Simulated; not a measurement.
Reactions of FH$_{4}$NO$_{2}$Zr, SMILES `[NH2][Zr]([OH])([OH])[F]`.

Computed with an electronic-structure code on PBE0-D4/def2-TZVP structures; ΔE is electronic, products minus reactants. CCSD(T)/CBS adds triple-zeta CCSD(T) − MP2 to the extrapolated MP2 energy (def2 sets, frozen cores). This one scheme is used for every species. def2 core potentials past Kr. For Ge, In, Se, Y, Zr outer-core shells are correlated without core-valence functions, which leaves a few kJ/mol of doubt a bond. Scalar relativity is left out up to krypton. One conformer a species, not always the lowest.

| reaction | HF/CBS(def2) (kcal/mol) | CCSD(T)/CBS(def2) (kcal/mol) |
| --- | --- | --- |
| `[NH2][Zr]([OH])([OH])[F]` + `[F][In]([F])[SeH]` → `[OH][Zr]([OH])([F])[SeH]` + `[NH2][In]([F])[F]` | 15.2 | 12.9 |
| `[NH2][Zr]([OH])([OH])[F]` + NH₃ → `[NH2][Zr]([NH2])([OH])[OH]` + H–F | 33.4 | 28.9 |
| `[NH2][Zr]([OH])([OH])[F]` + `C[O][GeH3]` → `C[O][Zr]([NH2])([OH])[F]` + `[OH][GeH3]` | -2.2 | -1.7 |
| `[NH2][Zr]([OH])([OH])[F]` + CH₃OH → `C[O][Zr]([NH2])([OH])[F]` + H₂O | -1.4 | -3.1 |
| `[NH2][Zr]([OH])([OH])[F]` + H₂S → `[OH][Zr]([OH])([F])[SH]` + NH₃ | -8.6 | -9.2 |
| `[NH2][Zr]([OH])([OH])[F]` + `CC1N=C1N` → `[CH3][Zr]([NH2])([OH])[OH]` + `NC1=NC1F` | 58.6 | 57.6 |
| `[NH2][Zr]([OH])([OH])[F]` + `[SiH3]NCS` → `[OH][Zr]([OH])([F])[SH]` + `NCN[SiH3]` | -8.4 | -6.1 |
| `[NH2][Zr]([OH])([OH])[F]` + H–F → `[NH2][Zr]([OH])([F])[F]` + H₂O | -13.6 | -11.7 |
| `[NH2][Zr]([OH])([OH])[F]` + `[NH2][Y]([OH])[F]` → `[NH2][Zr]([OH])([F])[F]` + `[NH2][Y]([OH])[OH]` | 2.0 | 1.8 |
| `[NH2][Zr]([OH])([OH])[F]` + `OC(O)N[SiH3]` → `[OH][Zr]([OH])([OH])[F]` + `NC(O)N[SiH3]` | -16.0 | -16.2 |

Largest T1 diagnostic: 0.017, for `[OH][Zr]([OH])([F])[SH]`.

Wall-clock times of runs on species here (2 to 13 atoms): PBE0-D4/def2-TZVP relaxation (25 runs), 0.6 s to 2.6 min each on 2 to 4 threads, plus one NVIDIA H100 GPU for 3 of the runs; PBE0-D4/def2-TZVP vibrational analysis (20 runs), 0.8 s to 3.2 min each on 2 to 4 threads, plus one NVIDIA H100 GPU for one of the runs. They ran on various AMD EPYC, Arm Neoverse and Intel Xeon processors (where recorded). Some hosts and some GPUs were shared with other jobs. The program was a development build.
